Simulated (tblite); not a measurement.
Input of a run (GFN2-xTB geometry optimisation, gas phase (tblite 0.8.0)), started from a force field or distance geometry:
```
{"job": {"kind": "relax", "xc": "GFN2-xTB", "basis": "xTB"}, "charge": 0, "multiplicity": 1}
C     -4.119100     0.287600    -0.056900
C     -3.056400    -0.590800     0.547800
N     -2.007600     0.306400     1.048500
Si    -0.655900     0.331900    -0.114900
S      1.124500    -0.047400     1.057900
C      2.496200     0.018800    -0.136300
C      3.525700     0.977700     0.405100
C      3.001100    -1.377700    -0.330300
H     -3.607900     0.855600    -0.864700
H     -4.503500     0.980300     0.743000
H     -4.986100    -0.302200    -0.428700
H     -2.601200    -1.223300    -0.235700
H     -3.486300    -1.211600     1.393600
H     -2.415300     1.280500     1.037800
H     -0.476600     1.614600    -0.773600
H     -0.790500    -0.807600    -1.028200
H      2.157900     0.385300    -1.131000
H      2.953500     1.723300     1.008100
H      4.265500     0.521100     1.085000
H      3.963100     1.530300    -0.433100
H      3.680300    -1.394800    -1.186300
H      2.107000    -1.987500    -0.631500
H      3.426800    -1.843700     0.580400
```

Output (eV, eV/Å):
```
step      E/eV     max force
  0    -714.80863    1.959
  1    -715.05621    1.123
  2    -715.18552    0.629
  3    -715.25765    0.718
  4    -715.34206    0.566
  5    -715.39868    0.500
  6    -715.45566    0.455
  7    -715.49716    0.392
  8    -715.52971    0.317
  9    -715.55632    0.401
 10    -715.58299    0.371
 11    -715.60766    0.346
 12    -715.62889    0.344
 13    -715.64634    0.320
 14    -715.66070    0.267
 15    -715.67276    0.257
 16    -715.68150    0.192
 17    -715.68636    0.163
 18    -715.68828    0.236
 19    -715.69053    0.150
 20    -715.69211    0.112
 21    -715.69555    0.079
 22    -715.69730    0.099
 23    -715.70084    0.106
 24    -715.70407    0.119
 25    -715.70861    0.132
 26    -715.71364    0.169
 27    -715.71953    0.178
 28    -715.72512    0.144
 29    -715.73016    0.139
 30    -715.73476    0.144
 31    -715.73890    0.172
 32    -715.74239    0.148
 33    -715.74547    0.132
 34    -715.74873    0.136
 35    -715.75288    0.170
 36    -715.75765    0.262
 37    -715.76007    0.194
 38    -715.76421    0.165
 39    -715.76651    0.197
 40    -715.77126    0.209
 41    -715.77464    0.231
 42    -715.77972    0.163
 43    -715.78316    0.137
 44    -715.78702    0.153
 45    -715.79113    0.176
 46    -715.79545    0.122
 47    -715.79807    0.148
 48    -715.80052    0.122
 49    -715.80274    0.119
 50    -715.80672    0.093
 51    -715.80830    0.083
 52    -715.81091    0.091
 53    -715.81325    0.123
 54    -715.81712    0.148
 55    -715.82188    0.145
 56    -715.82731    0.165
 57    -715.83226    0.193
 58    -715.83606    0.176
 59    -715.83991    0.135
 60    -715.84293    0.075
 61    -715.84476    0.077
 62    -715.84650    0.097
 63    -715.84791    0.107
 64    -715.84949    0.095
 65    -715.85123    0.076
 66    -715.85294    0.094
 67    -715.85428    0.075
 68    -715.85525    0.072
 69    -715.85610    0.094
 70    -715.85703    0.067
 71    -715.85799    0.063
 72    -715.85886    0.067
 73    -715.85976    0.075
 74    -715.86075    0.063
 75    -715.86168    0.062
 76    -715.86236    0.059
 77    -715.86288    0.052
 78    -715.86343    0.056
 79    -715.86417    0.063
 80    -715.86502    0.064
 81    -715.86574    0.054
 82    -715.86630    0.056
 83    -715.86680    0.070
 84    -715.86737    0.063
 85    -715.86801    0.064
 86    -715.86862    0.059
 87    -715.86912    0.041
 88    -715.86962    0.042
 89    -715.87016    0.045
 90    -715.87065    0.044
 91    -715.87093    0.038
 92    -715.87108    0.023
 93    -715.87119    0.025
 94    -715.87134    0.034
 95    -715.87156    0.039
 96    -715.87183    0.036
 97    -715.87209    0.040
 98    -715.87233    0.043
 99    -715.87258    0.040
100    -715.87286    0.034
101    -715.87313    0.035
102    -715.87336    0.027
103    -715.87356    0.029
104    -715.87374    0.027
105    -715.87395    0.030
106    -715.87418    0.030
107    -715.87442    0.037
108    -715.87467    0.039
109    -715.87495    0.036
110    -715.87525    0.034
111    -715.87559    0.043
112    -715.87594    0.048
113    -715.87631    0.048
114    -715.87669    0.041
115    -715.87703    0.035
116    -715.87731    0.030
117    -715.87756    0.035
118    -715.87781    0.030
119    -715.87807    0.033
120    -715.87830    0.034
121    -715.87849    0.026
122    -715.87864    0.023
123    -715.87880    0.025
124    -715.87897    0.030
125    -715.87912    0.031
126    -715.87926    0.027
127    -715.87942    0.032
128    -715.87962    0.030
129    -715.87983    0.037
130    -715.88004    0.035
131    -715.88025    0.037
132    -715.88050    0.043
133    -715.88079    0.036
134    -715.88111    0.033
135    -715.88140    0.033
136    -715.88165    0.029
137    -715.88188    0.035
138    -715.88205    0.025
139    -715.88216    0.017
140    -715.88222    0.022
141    -715.88228    0.021
142    -715.88236    0.020
143    -715.88246    0.016
144    -715.88254    0.022
145    -715.88260    0.018
146    -715.88266    0.019
147    -715.88271    0.016
148    -715.88277    0.013
149    -715.88281    0.014
150    -715.88284    0.010
```

Q: Summarise the run.

A: The energy falls by 24.8 kcal/mol over 150 L-BFGS steps, the largest force on an atom goes from 1.96 to 0.010 eV/Å, and the atoms move by 0.587 Å rms after alignment. The bond that changes most is N3–Si4 (silicon-bound nitrogen to SiH2 silicon), which shortens by 0.080 Å. Bonds longer at the end by more than 0.005 Å: 5 of 22; shorter: 15. Among the angles that change most is C2–N3–Si4, from 109.1° to 122.3°. Among the dihedrals that turn most is H14–N3–Si4–H15, from -1° to -92°. The energy never rose by more than 1e-5 eV on the way. The first step brought 23 % of the lowering.

Q: What are the final bond lengths?

A: C1–C2 1.526 Å, C2–N3 1.440 Å, N3–Si4 1.703 Å, Si4–S5 2.137 Å, S5–C6 1.841 Å, C6–C7 1.520 Å, C6–C8 1.519 Å, C1–H9 1.087 Å, C1–H10 1.088 Å, C1–H11 1.087 Å, C2–H12 1.091 Å, C2–H13 1.095 Å, N3–H14 1.009 Å, Si4–H15 1.471 Å, Si4–H16 1.463 Å, C6–H17 1.093 Å, C7–H18 1.087 Å, C7–H19 1.087 Å, C7–H20 1.089 Å, C8–H21 1.089 Å, C8–H22 1.087 Å, C8–H23 1.088 Å. Numbering counts from 1 in the input's order; the species is `CCN[SiH2]SC(C)C`.

Its GFN2-xTB frequencies are all real (lowest 18 cm⁻¹). One conformer, not necessarily the lowest. 3 starts were optimised and ended at 0.00, 1.44 and 1.79 kcal/mol (GFN2-xTB); the lowest of these is shown.

The numbers are calculated, not measured.

Wall times with 23 atoms in the input: GFN2-xTB harmonic vibrations run, 1.2 s; GFN2-xTB geometry optimisation, 1.6 s. They ran on one thread of Arm Neoverse V1. Each time covers all that its run computed. The hosts were shared with other jobs.
